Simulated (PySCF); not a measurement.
[Dy(HCOO)]2+ relaxed at several levels

Computed with PySCF 2.14.0, def2-SVP on the ligands, density fitting, scalar-relativistic core potentials, no spin-orbit coupling, vacuum. Each row is relaxed at its own level from the same template. Distances are means of the shortest metal–ligand contacts, charges and spins Mulliken's; removal energies are rigid, with the ligand's formal charge and no counterpoise, so too large; for an anion taken off a cation in vacuum most of it is the attraction of opposite charges, and multiply charged cations can part far more cheaply with an electron moved from ligand to metal. lcecp potentials hold a fixed number of 4f electrons in the core, out of states, spins and gaps.

| level | basis on the metal | point group | M–HCOO (Å) | charge on M (e) | removal of one HCOO (eV) | strongest infrared band, degenerate modes summed (cm⁻¹) | unstable modes (below −25 cm⁻¹) |
| --- | --- | --- | --- | --- | --- | --- | --- |
| BP86 | lcecp-1-SVP with ECP55 | C2v | 2.134 | 1.83 | 24.55 | 1307 | 0 |

Problem. What does the calculation give for r2SCAN, lcecp-1-SVP with ECP55?

Solution. point group: C2v, M–HCOO (Å): 2.128, charge on M (e): 1.92, removal of one HCOO (eV): 24.21, unstable modes (below −25 cm⁻¹): not given.
```xyz
5

Dy    0.0000    0.0000   -0.2572
O     1.0899    0.0000    1.5710
O    -1.0899    0.0000    1.5710
C     0.0000    0.0000    2.2593
H     0.0000    0.0000    3.3675
```

One start shape was tried for each, so a minimum needn't be the lowest isomer.

Timing: 7 timed runs behind this (inputs of 5 atoms) took 0.1 to 46 s of wall time each (median 17 s), on 2 threads of Arm Neoverse V1. The hosts were shared with other jobs.
